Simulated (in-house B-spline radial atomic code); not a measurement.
Radial electron density of the einsteinium ion Es⁷⁺, [Rn] 5f6. Method: scalar-relativistic (X2C) LDA exchange-only, spin-polarised, spherical fractional occupations, Fermi nucleus of rms radius 5.85048 fm. Calculated with a radial B-spline atomic code at the basis-set limit.

One-electron X2C: radii and densities carry no picture-change correction, so inner-shell <1/r> comes out high (for 1s by about 2 % at Z = 33, 5 % at 54, 10 % at 75, 30 % at 118) and <r> low.

Columns: r (bohr), 4πr²n(r) (electrons per bohr), bar.

```
0.000202    10.12 ##
0.000251    13.11 ###
0.000311    16.75 ####
0.000385    21.23 #####
0.000478    26.79 ######
0.000592    33.51 #######
0.000734    41.65 #########
0.000911    51.43 ###########
 0.00113    62.89 ##############
  0.0014    75.99 #################
 0.00174    90.86 ####################
 0.00215    106.4 ########################
 0.00267    122.7 ###########################
 0.00331    137.8 ###############################
 0.00411    150.5 #################################
 0.00509    158.5 ###################################
 0.00631    160.3 ###################################
 0.00783    155.2 ##################################
 0.00971    144.7 ################################
   0.012    133.1 #############################
  0.0149      127 ############################
  0.0185    133.5 ##############################
   0.023    154.7 ##################################
  0.0285    181.8 ########################################
  0.0353    198.8 ############################################
  0.0438    192.1 ###########################################
  0.0543    168.6 #####################################
  0.0673      156 ###################################
  0.0835    172.5 ######################################
   0.103    193.3 ###########################################
   0.128    177.9 #######################################
   0.159    136.1 ##############################
   0.197    124.3 ############################
   0.245    142.6 ################################
   0.303      131 #############################
   0.376    84.61 ###################
   0.467    54.67 ############
   0.578    49.74 ###########
   0.717    41.94 #########
    0.89    28.39 ######
     1.1    18.98 ####
    1.37    12.09 ###
     1.7    5.819 #
     2.1    1.798 
    2.61   0.2944 
    3.23  0.02436 
    4.01 0.0008044 
    4.97 9.289e-06
```

On this grid the curve has 4 maxima, near 0.00631, 0.0353, 0.103, 0.245 bohr.

The 6p up radial function P(r) = rR(r), positive near the nucleus:

| r (bohr) | P |
| --- | --- |
| 0.000311 | 0.00124 |
| 0.000478 | 0.002147 |
| 0.000734 | 0.00374 |
| 0.00113 | 0.00662 |
| 0.00174 | 0.01186 |
| 0.00267 | 0.0213 |
| 0.00411 | 0.03826 |
| 0.00631 | 0.06705 |
| 0.00971 | 0.1123 |
| 0.0149 | 0.1706 |
| 0.023 | 0.2168 |
| 0.0353 | 0.1816 |
| 0.0543 | -0.008664 |
| 0.0835 | -0.2584 |
| 0.128 | -0.1785 |
| 0.197 | 0.3017 |
| 0.303 | 0.2241 |
| 0.467 | -0.5147 |
| 0.717 | -0.1535 |
| 1.1 | 0.9042 |
| 1.7 | 0.8115 |
| 2.61 | 0.1976 |
| 4.01 | 0.01026 |

Run time: the calculation behind this took 0.18 s (wall time) on one thread (processor not recorded).
